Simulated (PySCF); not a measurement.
Several orderings of computed values.

Species are written as SMILES; each is one conformer at its optimised geometry, gas phase (atoms past krypton carry core potentials, spin–orbit coupling is left out). Electronic properties by PySCF.

The conformers computed, where there is a choice (atom-mapped SMILES and torsion angles):
- `[CH3:1][NH:2][SiH2:3][CH2:4][GeH3:5]`: C1–N2–Si3–C4 172°, N2–Si3–C4–Ge5 58°
- `[CH3:1][CH2:2][Ge@@H:3]([NH2:4])[SiH3:5]`: C1–C2–Ge3–N4 -60°, H–N4–Ge3–C2 -58°, H–N4–Ge3–C2 67°
- `[O:1]=[CH:2][SiH2:3][B:4]([Cl:5])[Cl:6]`: O1–C2–Si3–B4 0°, C2–Si3–B4–Cl5 87°
- `[CH3:1][CH2:2][NH:3][SiH2:4][GeH3:5]`: C1–C2–N3–Si4 82°, C2–N3–Si4–Ge5 49°
- `[CH3:1][NH:2][GeH2:3][CH2:4][SiH3:5]`: C1–N2–Ge3–C4 -73°, N2–Ge3–C4–Si5 -36°
- `[CH3:1][CH2:2][SiH2:3][NH:4][GeH3:5]`: C1–C2–Si3–N4 180°, C2–Si3–N4–Ge5 -27°
- `[CH3:1][CH2:2][N:3]([SiH3:4])[GeH3:5]`: C1–C2–N3–Si4 -91°
- `[CH3:1][GeH2:2][CH2:3][SiH2:4][NH2:5]`: C1–Ge2–C3–Si4 50°, Ge2–C3–Si4–N5 42°, H–N5–Si4–C3 65°, H–N5–Si4–C3 -78°

Question: Rank by smallest rotational constant, lowest first (PBE0-D3(BJ)/def2-SVP).
A. `C[CH2][Ge@@H]([NH2])[SiH3]`
B. `O=C[SiH2]B(Cl)Cl`
C. `CCN[SiH2][GeH3]`
D. `CN[SiH2][CH2][GeH3]`
E. `C[NH][GeH2][CH2][SiH3]`

Answer: D (0.862 GHz), C (0.931 GHz), B (1.026 GHz), E (1.235 GHz), A (1.435 GHz).

Question: Rank by dipole moment, lowest first (PBE0/def2-SVPD at PBE0-D3(BJ)/def2-SVP geometries).
A. `C[CH2][Ge@@H]([NH2])[SiH3]`
B. `CC[SiH2][NH][GeH3]`
C. `CC[N]([SiH3])[GeH3]`
D. `CCN[SiH2][GeH3]`

Answer: B (0.55 D), C (0.89 D), D (1.54 D), A (1.74 D).

Question: Rank by electronic spatial extent ⟨r²⟩ about the centre of nuclear charge, lowest first (PBE0/def2-SVPD at PBE0-D3(BJ)/def2-SVP geometries).
A. `N(CC)[SiH2][GeH3]`
B. `[SiH2]([CH2][GeH2][CH3])N`
C. `C[CH2][Ge@@H]([NH2])[SiH3]`
D. `CC[SiH2][NH][GeH3]`
E. `CC[N]([SiH3])[GeH3]`

Answer: C (982 bohr²), E (1055 bohr²), B (1066 bohr²), A (1264 bohr²), D (1317 bohr²).

Question: Give the two extremes of that set in Å².

Answer: `C[CH2][Ge@@H]([NH2])[SiH3]`: 275 Å²; `CC[SiH2][NH][GeH3]`: 369 Å².

Question: Rank by lowest singlet excitation, highest first (TDDFT PBE0/def2-SVPD at PBE0-D3(BJ)/def2-SVP geometries).
A. `CC[SiH2][NH][GeH3]`
B. `C[N]1(C)CC[CH2][In]<-1([CH3])[CH3]`
C. `CCN[SiH2][GeH3]`
D. `[CH3][GeH2][CH2][SiH2]N`

Answer: D (6.12 eV), A (5.84 eV), C (5.49 eV), B (5.35 eV).

Question: Rank by HOMO energy, lowest first (PBE0/def2-SVPD at PBE0-D3(BJ)/def2-SVP geometries).
A. `CCN[SiH2][GeH3]`
B. `CC[SiH2][NH][GeH3]`
C. `C[N]1(C)CC[CH2][In]<-1([CH3])[CH3]`
D. `N[SiH2][CH2][GeH2][CH3]`

Answer: D (-7.28 eV), B (-7.09 eV), A (-6.76 eV), C (-6.22 eV).

Question: Rank by lowest triplet excitation (Tamm–Dancoff), highest first (TDA PBE0/def2-SVPD at PBE0-D3(BJ)/def2-SVP geometries).
A. `[GeH3][SiH2]NCC`
B. `[CH3][GeH2][CH2][SiH2]N`
C. `CC[SiH2][NH][GeH3]`
D. `C[N]1(C)CC[CH2][In]<-1([CH3])[CH3]`

Answer: B (5.81 eV), C (5.47 eV), A (5.17 eV), D (5.02 eV).

Question: Give the two extremes of that set in kJ/mol.

Answer: `C[N]1(C)CC[CH2][In]<-1([CH3])[CH3]`: 484 kJ/mol; `[CH3][GeH2][CH2][SiH2]N`: 561 kJ/mol.

Wall time of the runs: TDDFT PBE0/def2-SVPD (6 runs, 16 to 27 atoms), 54 s to 2.9 min each on 1 to 2 threads; PBE0-D3(BJ)/def2-SVP geometry optimisation (5 runs, 9 to 16 atoms), 38 s to 2.2 min each on one thread. They ran on Arm Neoverse V2 or Intel Xeon 6975P-C (where recorded). Each time covers all that its run computed. Some hosts were shared, so the times are rough.
